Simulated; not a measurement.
`CC[N](C)[SnH]([F])[Cl]` + `OC(F)(F)F` → `[F][SnH]([Cl])[O]C(F)(F)F` + `CCNC`  (ligand exchange at the Sn–N bond)

Program: an electronic-structure code. Geometries: PBE0-D4/def2-TZVP. ΔE: electronic, gas phase. CCSD(T)/CBS adds triple-zeta CCSD(T) − MP2 to the extrapolated MP2 energy (def2 sets, frozen cores). Functionals use def2-TZVPP. def2 core potentials past Kr. For Sn outer-core shells are correlated without core-valence functions, which leaves a few kJ/mol of doubt a bond. One conformer a species, not always the lowest.

```
             level  ΔE (kJ/mol)
           ωB97X-V        -23.9
SCS-MP2/def2-TZVPP        -16.4
```

What does CCSD(T)/CBS give? (An estimate is asked.)

Computed: -14.3 kJ/mol. The listed levels differ from it by -9.6, -2.1 kJ/mol.

Largest T1 diagnostic among the species: 0.013.

In def2-TZVPP, CCSD(T) changes the Hartree–Fock value by +25.8 kJ/mol (the triples alone add +3.5 kJ/mol) and MP2 changes it by +32.0 kJ/mol. The D4 term adds +9.4 kJ/mol with B3LYP and +5.4 kJ/mol with PBE0; it sums over pairs of atoms, weighted by their polarisabilities, and B3LYP, whose exchange is more repulsive, gets the larger term.

B3LYP here is the variant with VWN-RPA as its local correlation; programs differ in this.

CCSD(T)/CBS has its own doubt, a few kJ/mol and more with outer-core shells, so smaller differences from it don't rank the levels.

Wall-clock times of runs on species here (6 to 16 atoms): PBE0-D4/def2-TZVPP single point (4 runs), 1.6 to 6.5 s each on 2 to 4 threads, plus one NVIDIA H100 GPU for 2 of the runs; PBE0-D4/def2-TZVP vibrational analysis (3 runs), 60 s to 2.6 min each on 2 to 4 threads, plus one NVIDIA H100 GPU for one of the runs. The processor was AMD EPYC 7R13 (where recorded). Some hosts and some GPUs were shared, and the program was a development build.
